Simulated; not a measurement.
The same ligand exchange along the group B, Al, In.

Computed with an electronic-structure code on PBE0-D4/def2-TZVP structures; ΔE is electronic, products minus reactants. CBS: MP2 limit from def2 TZ/QZ plus the TZ coupled-cluster correction, frozen cores. This one scheme is used for every species. DFT in def2-TZVPP. Elements past krypton have def2 core potentials. For Br, In outer-core shells are correlated without core-valence functions, which leaves a few kJ/mol of doubt a bond. Scalar relativity is left out up to krypton. One conformer a species, not always the lowest.

| reaction | CCSD(T)/CBS(def2) (kJ/mol) |
| --- | --- |
| `COBBr` + NH₃ → `NBBr` + CH₃OH | ? |
| `C[O][AlH][Br]` + NH₃ → `[NH2][AlH][Br]` + CH₃OH | 43 |
| `C[O][InH][Br]` + NH₃ → `[NH2][InH][Br]` + CH₃OH | 18 |

(1) Fill in the missing values. (An estimate is asked.)

Largest T1 diagnostic: 0.014, for `C[O][InH][Br]`.

Results:

(1) Computed: `COBBr` + NH₃ → `NBBr` + CH₃OH: +9.0 kJ/mol.

Wall-clock times of runs on species here: PBE0-D4/def2-TZVP vibrational analysis (8 runs), 7.5 to 93 s each. They ran on 2 to 4 threads of AMD EPYC 7R13 or Arm Neoverse V2 (where recorded). Some shared hosts; development build.
